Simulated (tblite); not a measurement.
A geometry optimisation, step by step.

Compound: C2H9AsB2O.
Numbering: `[BH2:1][AsH:2][BH:3][CH2:4][O:5][CH3:6]` (hydrogens: H7, H8 on B1; H9 on As2; H10 on B3; H11, H12 on C4; H13, H14, H15 on C6)

Computed with GFN2-xTB (tblite), gas phase: L-BFGS steps from a force-field or distance-geometry start until the largest atomic force falls under 0.01 eV/Å. 8 of its 211 geometries are shown.

Step 0: E = -480.7805 eV, largest atomic force 2.177 eV/Å
```
atom  x, y, z in Å  |  force x, y, z in eV/Å
B1      3.704    0.153   -0.153   -1.017   0.500   1.695
As2     1.976   -0.939   -0.212    0.144  -0.701  -0.528
B3      0.540    0.077   -1.203    0.563   0.936   1.883
C4     -0.972   -0.294   -0.866    1.075  -1.317  -0.218
O5     -1.348    0.538    0.188   -0.252   0.466   0.144
C6     -2.677    0.241    0.525   -0.033   1.206   0.259
H7      3.555    1.334   -0.154    0.456  -0.355  -0.677
H8      4.636   -0.285    0.438   -0.185   0.068  -0.502
H9      1.501   -1.088    1.275    0.262   0.287  -0.893
H10     0.723    1.213   -1.473    0.069  -0.399  -0.743
H11    -1.629   -0.193   -1.737   -0.335  -0.037   0.048
H12    -1.037   -1.347   -0.461   -0.180   0.314  -0.615
H13    -3.290    0.423   -0.378   -0.204  -0.243   0.455
H14    -2.952    0.971    1.322   -0.001  -0.689  -0.429
H15    -2.733   -0.796    0.856   -0.361  -0.037   0.121
```

Step 30: E = -482.0150 eV, largest atomic force 0.112 eV/Å
```
atom  x, y, z in Å  |  force x, y, z in eV/Å
B1      3.583    0.280    0.083   -0.039   0.054  -0.025
As2     2.118   -0.860   -0.388    0.039  -0.060  -0.082
B3      0.623    0.143   -1.051   -0.074   0.034   0.003
C4     -0.909   -0.232   -0.759   -0.037  -0.045   0.019
O5     -1.421    0.580    0.295    0.000   0.032   0.019
C6     -2.761    0.282    0.584    0.031   0.025   0.015
H7      3.838    1.157   -0.660    0.041  -0.074   0.073
H8      4.302    0.053    0.980   -0.033   0.053   0.010
H9      1.702   -1.646    0.817   -0.036   0.026  -0.004
H10     0.851    1.000   -1.823   -0.024  -0.013   0.024
H11    -1.544   -0.084   -1.649    0.013   0.012  -0.042
H12    -1.038   -1.290   -0.466    0.079  -0.034  -0.007
H13    -3.400    0.433   -0.298    0.016  -0.011   0.048
H14    -3.082    0.951    1.382    0.063   0.005  -0.036
H15    -2.866   -0.758    0.921   -0.040  -0.003  -0.014
```

Step 60: E = -482.0706 eV, largest atomic force 0.126 eV/Å
```
atom  x, y, z in Å  |  force x, y, z in eV/Å
B1      3.325    0.318    0.135    0.016   0.023   0.055
As2     2.146   -1.004   -0.634    0.055   0.042  -0.105
B3      0.660    0.117   -1.183    0.076  -0.087   0.024
C4     -0.818   -0.309   -0.750   -0.030   0.050  -0.042
O5     -1.271    0.568    0.276    0.014  -0.013   0.015
C6     -2.610    0.341    0.626    0.020  -0.036   0.002
H7      3.764    1.143   -0.575   -0.033   0.012   0.004
H8      3.721    0.267    1.237   -0.030  -0.028  -0.013
H9      1.542   -1.734    0.531    0.035   0.006   0.037
H10     0.803    1.043   -1.889    0.009  -0.050   0.033
H11    -1.513   -0.248   -1.601   -0.077   0.003  -0.073
H12    -0.866   -1.353   -0.382   -0.035   0.051   0.034
H13    -3.280    0.549   -0.220   -0.003   0.010   0.037
H14    -2.841    1.010    1.453    0.001   0.005  -0.032
H15    -2.764   -0.699    0.943   -0.017   0.012   0.023
```

Step 90: E = -482.1066 eV, largest atomic force 0.059 eV/Å
```
atom  x, y, z in Å  |  force x, y, z in eV/Å
B1      2.876    0.394    0.269   -0.046   0.025  -0.027
As2     2.278   -1.081   -0.844    0.010  -0.022  -0.005
B3      0.714   -0.040   -1.343   -0.023  -0.019  -0.009
C4     -0.755   -0.392   -0.824    0.005  -0.018  -0.017
O5     -1.061    0.585    0.168    0.017  -0.003   0.017
C6     -2.353    0.451    0.693   -0.005   0.006  -0.003
H7      3.207    1.391   -0.246    0.027   0.024  -0.001
H8      3.000    0.287    1.426    0.025  -0.018   0.037
H9      1.688   -2.013    0.186   -0.013  -0.014   0.022
H10     0.835    0.892   -2.043   -0.005   0.005  -0.010
H11    -1.512   -0.344   -1.626   -0.005   0.014  -0.002
H12    -0.845   -1.395   -0.367    0.031  -0.001  -0.030
H13    -3.117    0.615   -0.077   -0.006   0.033  -0.012
H14    -2.446    1.205    1.472   -0.046  -0.010   0.000
H15    -2.513   -0.547    1.123    0.035  -0.003   0.039
```

Step 120: E = -482.1165 eV, largest atomic force 0.074 eV/Å
```
atom  x, y, z in Å  |  force x, y, z in eV/Å
B1      2.791    0.440    0.359    0.026   0.031  -0.041
As2     2.206   -1.046   -0.741   -0.019   0.002   0.003
B3      0.690   -0.078   -1.488    0.005  -0.030   0.032
C4     -0.783   -0.374   -0.943   -0.019  -0.001  -0.006
O5     -0.960    0.524    0.153    0.004  -0.016  -0.025
C6     -2.221    0.407    0.755    0.012   0.000  -0.005
H7      3.191    1.422   -0.140   -0.024  -0.005  -0.001
H8      2.877    0.317    1.520    0.001   0.036   0.010
H9      1.520   -1.889    0.306   -0.027  -0.012  -0.010
H10     0.835    0.732   -2.325    0.029  -0.023   0.064
H11    -1.581   -0.201   -1.683   -0.005   0.011   0.008
H12    -0.909   -1.408   -0.570    0.000  -0.008  -0.052
H13    -3.027    0.561    0.025    0.005   0.004   0.006
H14    -2.276    1.180    1.519    0.001   0.014   0.038
H15    -2.357   -0.578    1.221    0.010  -0.001  -0.021
```

Step 150: E = -482.2189 eV, largest atomic force 0.770 eV/Å
```
atom  x, y, z in Å  |  force x, y, z in eV/Å
B1      3.080    0.511    0.156   -0.142  -0.164   0.182
As2     1.897   -1.049   -0.046   -0.046   0.444  -0.025
B3      0.713   -0.212   -1.373    0.111  -0.107  -0.062
C4     -0.837   -0.037   -1.048    0.010  -0.073   0.019
O5     -0.995    0.133    0.367   -0.304  -0.044  -0.458
C6     -2.318    0.008    0.816   -0.161  -0.149   0.238
H7      3.815    0.771   -0.723   -0.099   0.076   0.038
H8      3.162    1.108    1.177    0.001  -0.189  -0.313
H9      1.050   -0.944    1.186    0.079  -0.014  -0.018
H10     1.097    0.006   -2.469   -0.077  -0.013   0.167
H11    -1.336    0.803   -1.608    0.219  -0.585   0.450
H12    -1.335   -0.997   -1.352    0.086   0.557   0.049
H13    -3.002    0.675    0.252    0.231  -0.224   0.288
H14    -2.305    0.271    1.885   -0.078   0.079  -0.379
H15    -2.690   -1.039    0.746    0.170   0.406  -0.177
```

Step 180: E = -482.3314 eV, largest atomic force 0.062 eV/Å
```
atom  x, y, z in Å  |  force x, y, z in eV/Å
B1      3.034    0.562    0.014   -0.007  -0.004   0.016
As2     1.955   -1.043    0.136   -0.052  -0.034   0.004
B3      0.765   -0.360   -1.238   -0.022   0.006  -0.007
C4     -0.759   -0.061   -0.942    0.009   0.001  -0.016
O5     -1.041   -0.209    0.440    0.022  -0.003   0.041
C6     -2.396   -0.054    0.763    0.025   0.017   0.023
H7      3.583    0.794   -0.995    0.021   0.029  -0.009
H8      3.226    1.264    0.931    0.013   0.010   0.019
H9      1.188   -0.840    1.405    0.022   0.031  -0.042
H10     1.137   -0.225   -2.344   -0.005  -0.013   0.008
H11    -1.041    0.958   -1.261    0.019   0.013  -0.026
H12    -1.404   -0.737   -1.529   -0.006  -0.045   0.007
H13    -2.803    0.870    0.334   -0.003   0.015   0.028
H14    -2.458   -0.006    1.850   -0.017  -0.022  -0.015
H15    -2.991   -0.902    0.402   -0.020  -0.001  -0.030
```

Step 210: E = -482.3431 eV, largest atomic force 0.009 eV/Å
```
atom  x, y, z in Å  |  force x, y, z in eV/Å
B1      3.079    0.586    0.015   -0.005  -0.002   0.004
As2     1.949   -0.981    0.171   -0.002  -0.001   0.002
B3      0.750   -0.391   -1.237    0.001  -0.006   0.006
C4     -0.776   -0.106   -0.947   -0.002   0.006   0.001
O5     -1.062   -0.258    0.435   -0.004  -0.003   0.002
C6     -2.409   -0.050    0.758   -0.002  -0.001   0.001
H7      3.628    0.802   -0.998    0.003   0.006  -0.003
H8      3.305    1.284    0.930    0.002  -0.002  -0.003
H9      1.188   -0.699    1.423   -0.001  -0.001  -0.002
H10     1.116   -0.311   -2.349    0.005   0.005  -0.005
H11    -1.057    0.912   -1.272   -0.003   0.002   0.001
H12    -1.420   -0.786   -1.531   -0.001  -0.009  -0.002
H13    -2.730    0.968    0.498    0.002   0.001   0.001
H14    -2.504   -0.195    1.833    0.002   0.003  -0.002
H15    -3.060   -0.765    0.237    0.003   0.002   0.000
```

**Question.** Summarise the path.

**Answer.** The energy falls by 36.03 kcal/mol from step 0 to step 210; nine tenths of that is first reached at step 145. It rises by more than 0.2 meV at steps 142 and 150. The largest force goes from 2.177 to 0.009 eV/Å. Among the bonds B1–As2 changes most, from 2.045 to 1.939 Å; the atoms move by 1.093 Å rms after alignment.

**Question.** Follow the three bonds and two angles with the largest change from start to end.

**Answer.** 
```csv
step,E above end (kcal/mol),largest force (eV/Å),B1–As2 (Å),As2–B3 (Å),As2–H9 (Å),B1–As2–B3 (°),C4–O5–C6 (°)
0,36.03,2.177,2.045,2.020,1.568,110.3,108.1
9,16.56,0.326,1.976,1.974,1.486,107.0,112.3
18,10.33,0.667,1.933,1.967,1.498,107.9,114.9
27,7.74,0.147,1.915,1.922,1.498,112.0,112.0
37,7.16,0.144,1.932,1.923,1.504,109.6,112.0
46,6.79,0.151,1.935,1.932,1.505,107.2,112.7
55,6.52,0.099,1.930,1.931,1.508,103.7,112.9
64,6.15,0.097,1.934,1.934,1.507,99.7,112.2
73,5.79,0.138,1.936,1.937,1.509,94.7,112.2
82,5.56,0.064,1.942,1.944,1.512,90.7,112.9
91,5.44,0.045,1.941,1.945,1.510,89.5,113.0
100,5.40,0.020,1.942,1.945,1.511,90.3,113.1
110,5.38,0.035,1.942,1.943,1.510,90.7,113.1
119,5.24,0.066,1.941,1.950,1.511,93.8,112.9
128,4.64,0.215,1.929,1.935,1.491,106.6,114.2
137,4.17,0.121,1.920,1.933,1.495,110.6,115.3
146,3.37,0.234,1.934,1.939,1.491,104.6,115.3
155,1.31,0.178,1.935,1.937,1.497,95.1,113.6
164,0.70,0.100,1.943,1.944,1.495,88.2,114.3
173,0.42,0.066,1.943,1.942,1.493,88.2,113.9
183,0.19,0.086,1.940,1.943,1.493,91.8,114.1
192,0.03,0.018,1.938,1.939,1.490,95.0,113.7
201,0.01,0.027,1.938,1.940,1.491,94.5,113.7
210,0.00,0.009,1.939,1.940,1.492,93.2,113.7
```

The cost below is that of the whole relaxation. Hardware: one thread, Arm Neoverse N1 (aarch64), on a shared host. Cost: 2.1 s.
